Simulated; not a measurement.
H4AlBN, SMILES `N[B-][AlH2]` (lower singlet) (charge -1, multiplicity 1). This singlet lies 0.63 eV below the relaxed triplet at the level frozen-core SC-NEVPT2@CASSCF(2e,2o)/aug-cc-pVTZ.

Cartesian coordinates (Å):
```xyz
7

N     -1.6842    -0.3304     0.1001
B     -0.3382    -0.0451    -0.1107
Al     1.6034     0.3015     0.0030
H     -2.3725    -0.3538    -0.6373
H     -2.0812    -0.5383     1.0062
H      2.1884     1.8171     0.0136
H      2.6844    -0.8510    -0.3749
```
Charge -1, spin multiplicity 1.

The restricted HF start is unstable towards unrestricted orbitals.

Q: Give the natural occupations of the active orbitals, the CASSCF energy and the corrected energy for frozen-core SC-NEVPT2@CASSCF(2e,2o)/aug-cc-pVTZ // PBE0-D3(BJ)/def2-TZVPD.

A: 
The natural occupations comes out as 1.87, 0.13, the CASSCF energy is -323.3882 Ha and the corrected energy comes out as -323.7921 Ha.
